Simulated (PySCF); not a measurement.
# From property to molecule

The calculation used PySCF, GIAO B3LYP/pcSseg-1 magnetisability, rotational g tensor and spin-rotation constants, non-relativistic, gas phase. Geometry: GFN2-xTB.

Each molecule in one low-energy conformer.

The calculation is non-relativistic, which matters for the atoms heavier than Zn. In some of these runs: for an ion the centre-of-mass motion in the field is neglected.

**Question.** Which molecule gives χ, cgs (10⁻⁶ cm³/mol) = -91.0; magnetisability anisotropy (10⁻³⁰ J/T²) = 581?
A. CC#C[C@@]1(F)CC[C@@H]1[NH3+]
B. COCOc1ncc[se]1
C. C=C/C=C1\C[NH2+]C[C@@H]1F
D. C[C@@H]1CC[C@@H](C#N)O1

**Answer.** B.

All values:
```
                    molecule  χ, cgs (10⁻⁶ cm³/mol)  magnetisability anisotropy (10⁻³⁰ J/T²)
              COCOc1ncc[se]1                  -91.0                                      581
     C[C@@H]1CC[C@@H](C#N)O1                  -75.2                                      139
 CCC#C[C@@]1(F)C[C@H]1[NH3+]                  -89.0                                      262
   C=C/C=C1\C[NH2+]C[C@@H]1F                  -75.0                                      382
CC#C[C@@]1(F)CC[C@@H]1[NH3+]                  -83.4                                      183
CCC#C[C@@]1(F)C[C@@H]1[NH3+]                  -88.6                                      202
        CC[C@H](C)c1n[c+]1CF                  -76.0                                      518
      C#C/C(F)=C/[N+](C)(C)C                  -79.3                                       70
```

Time and hardware: 8 timed runs behind this (inputs of 16 to 20 atoms) took 23 to 78 s of wall time each (median 45 s), on one thread of various Arm Neoverse and Intel Xeon processors. The hosts were shared with other jobs, which can slow a run.
